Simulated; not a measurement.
Neutral tennessine, configuration [Rn] 5f14 6d10 7s2 7p5 (a chosen configuration; the ground configuration is not known).

Method: scalar-relativistic Kohn-Sham, PBE, spin-polarised, spherical densities, finite nucleus; open shells are filled with parallel spins first (spin-orbit coupling, left out, can overturn this in heavy ions); Fermi nuclear charge, rms radius 6.13 fm (estimated from 0.836 A^(1/3) + 0.57 fm); computed with a radial shooting solver on a logarithmic mesh with Libxc functionals.

Energy parts (eV):
part                       energy
total                 -1439173.72
kinetic                1989038.06
electron-nucleus      -3910465.72
Hartree                 502485.25
exchange-correlation    -20231.31

Orbitals (lengths in bohr, moments of r in powers of bohr):
orbital  occ.  eigenvalue (eV)   <1/r>
1s up       1        -217276.7   211.7
1s down     1        -217276.7   211.7
2s up       1        -45274.09   49.91
2s down     1        -45274.08   49.91
2p up       3        -32821.86   33.37
2p down     3        -32821.86   33.37
3s up       1        -12277.94   17.51
3s down     1        -12277.93   17.51
3p up       3        -8977.657   13.09
3p down     3        -8977.650   13.09
3d up       5        -7161.963   11.66
3d down     5        -7161.958   11.66
4s up       1        -3598.383   7.609
4s down     1        -3598.375   7.609
4p up       3        -2532.974   5.985
4p down     3        -2532.966   5.985
4d up       5        -1843.801   5.322
4d down     5        -1843.792   5.322
4f up       7        -1228.692   4.944
4f down     7        -1228.684   4.944
5s up       1        -985.0278   3.621
5s down     1        -985.0117   3.621
5p up       3        -626.2868   2.891
5p down     3        -626.2723   2.891
5d up       5        -370.6720   2.477
5d down     5        -370.6540   2.477
5f up       7        -140.1805   2.067
5f down     7        -140.1561   2.067
6s up       1        -206.0742   1.695
6s down     1        -206.0332   1.695
6p up       3        -103.0918   1.297
6p down     3        -103.0561   1.297
6d up       5         -31.2294  0.9606
6d down     5         -31.1156  0.9629
7s up       1         -24.7374  0.6919
7s down     1         -24.3730  0.6955
7p up       3          -6.4088  0.4429
7p down     2          -5.8684  0.4411

The highest occupied level is 7p down at -5.868 eV. The spin density at the nucleus is -67.13 e/bohr^3 (1s -2.50, 2s 1.23, 3s 0.77, 4s 0.21, 5s 0.65, 6s 0.36, 7s -67.84).

Run time: the run behind this took 0.62 s (wall time) on one thread of Intel Xeon Platinum 8259CL. The host was shared with other jobs.
